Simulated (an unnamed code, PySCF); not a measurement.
Zr(Me)4 (C₄H₁₂Zr), SMILES [CH3][Zr]([CH3])([CH3])[CH3], multiplicity 1.

Coordinates come from a PBE0-D3(BJ)/def2-SVP optimisation. The spin state was assumed, not searched. The def2 effective core potentials stand for the cores of Zr; spin–orbit coupling is left out.

Vertical ionisation energy (IE) and electron affinity (EA) in eV. Rows of orbital energies are one-electron estimates. Where ΔSCF, EOM or ADC give a negative EA the extra electron is unbound and the value depends on the basis.

```tsv
level	IE	EA
−ε(HOMO), −ε(LUMO), ωB97X/def2-TZVP (PySCF)	9.86	-1.50
−ε(HOMO), −ε(LUMO), PBE/def2-TZVP (PySCF)	6.10	1.73
ΔSCF, PBE0/def2-SVPD (unnamed code), final states of multiplicity 2 and 2	9.12	-0.87
ΔSCF, PBE/def2-SVPD (unnamed code), final states of multiplicity 2 and 2	8.70	-0.72
```

What vertical singlet–triplet gap does ΔSCF give with PBE0/def2-SVPD (unnamed code) and with PBE/def2-SVPD (unnamed code)? (An estimate is asked for; the answer gives what the named calculation found.)

4.47 and 4.14 eV (triplet above singlet where positive).
